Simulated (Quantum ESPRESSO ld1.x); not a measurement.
The numbers below are computed, except where a source is named.
Task: These are the eigenvalues of the occupied orbitals of an atom or ion with whole-number occupations (hartree). Code: ld1.x of Quantum ESPRESSO 7.5. Model: Dirac Kohn-Sham, relativistic LDA (MacDonald-Vosko exchange, VWN5 correlation), spin-unpolarised, spherical densities, point nucleus.

orbital  eigenvalue
1s1/2    -4653.4723
2s1/2    -1035.8111
2p1/2    -1007.9082
2p3/2     -852.1576
3s1/2     -391.9330
3p1/2     -380.6110
3p3/2     -340.8051
3d3/2     -325.1768
3d5/2     -316.7979

Which element is it, and in what charge state? The configuration may be excited. Open shells, if any, fill j = l - 1/2 first.

Result: Z = 94, plutonium, charge +71: Pu71+ in [Ar] 3d5. The list shows which subshells hold electrons but not how many an open one holds; the 1s level, -4653.5 hartree, gives Z - s = 96.5 by -(Z - s)^2/2, which with screening and relativity narrows Z to a few neighbours, and the depths of the outer levels then fix element, charge and occupations together.

The run behind this took 0.76 s on one thread (processor not recorded).
